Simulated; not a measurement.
Reaction (formal exchange of groups at the Si–N bond): `CN([SiH3])[SiH2]O` + `[AlH2][Cl]` → `O[SiH2][AlH][Cl]` + `CN[SiH3]`

Isolated molecules relaxed with PBE0-D4/def2-TZVP; ΔE leaves out vibrations. CBS: MP2 limit from def2 TZ/QZ plus the TZ coupled-cluster correction, frozen cores. This one scheme is used for every species. Functionals use def2-TZVPP. B3LYP here is the variant with VWN-RPA as its local correlation; programs differ in this. One conformer a species, not always the lowest.

`CN([SiH3])[SiH2]O`:

Cartesian coordinates in Å:
```
C 1.017 -0.111 -1.188
N 0.265 0.103 0.047
Si 0.924 -0.625 1.471
Si -1.275 0.862 -0.023
O -2.552 -0.125 -0.356
H 0.667 0.566 -1.973
H 0.922 -1.137 -1.562
H 2.082 0.093 -1.038
H 2.303 -0.112 1.707
H 0.045 -0.292 2.618
H 1.026 -2.106 1.334
H -1.581 1.417 1.311
H -1.176 1.895 -1.091
H -2.668 -0.428 -1.257
```

`[AlH2][Cl]`:

Cartesian coordinates in Å:
```
Al -0.149 -0.052 -0.030
Cl 1.797 0.625 0.360
H -0.444 -0.631 -1.465
H -1.204 0.057 1.135
```

`O[SiH2][AlH][Cl]`:

Z-matrix (Å, degrees):
```
Si
Al 1 2.456
O 1 1.655 2 108.3
H 1 1.493 2 111.2 3 121.2
H 1 1.490 2 112.4 3 -119.9
Cl 2 2.117 1 110.3 3 -5.2
H 2 1.581 1 132.9 3 175.2
H 3 0.959 1 116.4 2 9.3
```

`CN[SiH3]`:

Z-matrix (Å, degrees):
```
C
N 1 1.447
H 1 1.093 2 109.5
H 1 1.094 2 110.9 3 -117.8
H 1 1.098 2 113.8 3 120.2
Si 2 1.716 1 123.0 3 -36.9
H 2 1.007 1 113.6 3 170.5
H 6 1.486 2 107.4 1 175.3
H 6 1.488 2 108.6 1 55.3
H 6 1.496 2 115.3 1 -64.3
```

| level | ΔE (kJ/mol) | difference from CCSD(T)/CBS |
| --- | --- | --- |
| PBE-D4 | 59.9 | -22.9 |
| r2SCAN-D4 | 74.8 | -8.0 |
| PBE0-D4 | 66.2 | -16.6 |
| B3LYP-D4 | 78.1 | -4.7 |
| ωB97X-V | 78.4 | -4.4 |
| B2PLYP | 80.4 | -2.4 |
| PBE | 54.8 | -28.0 |
| r2SCAN | 73.3 | -9.5 |
| B3LYP | 70.3 | -12.5 |
| MP2/def2-TZVPP | 93.8 | 11.0 |
| SCS-MP2/def2-TZVPP | 91.9 | 9.1 |
| CCSD/def2-TZVPP | 83.8 | 1.0 |
| CCSD(T)/def2-TZVPP | 84.3 | 1.5 |
| SCS-MP2/def2-QZVPP | 91.5 | 8.7 |
| HF/CBS(def2) | 87.2 | 4.4 |
| MP2/CBS(def2) | 92.3 | 9.5 |
| CCSD(T)/CBS | 82.8 | 0 |

Largest T1 diagnostic among the species: 0.011.

From PBE to PBE0 (25 % exact exchange), in def2-TZVPP and without D4, ΔE moves by +7.1 kJ/mol. The D4 term adds +7.8 kJ/mol with B3LYP and +4.3 kJ/mol with PBE0; it sums over pairs of atoms, weighted by their polarisabilities, and B3LYP, whose exchange is more repulsive, gets the larger term.

CCSD(T)/CBS has its own doubt, a few kJ/mol and more with outer-core shells, so smaller differences from it don't rank the levels.

Wall times of runs on species here (4 to 14 atoms): PBE-D4/def2-TZVPP single point (4 runs), 0.5 to 7 s each on 2 to 4 threads, plus one NVIDIA H100 GPU for one of the runs; r2SCAN-D4/def2-TZVPP single point (4 runs), 1.2 to 10 s each on 2 to 4 threads, plus one NVIDIA H100 GPU for one of the runs; MP2/def2-QZVPP single point (3 runs), 13 to 35 s each on 2 threads, plus one NVIDIA H100 GPU for one of the runs; PBE0-D4/def2-TZVP vibrational analysis (3 runs), 2.9 s to 2.8 min each on 2 to 4 threads. They ran on AMD EPYC 7R13 or Arm Neoverse V1 (where recorded). Some hosts and some GPUs were shared with other jobs. The program was a development build.
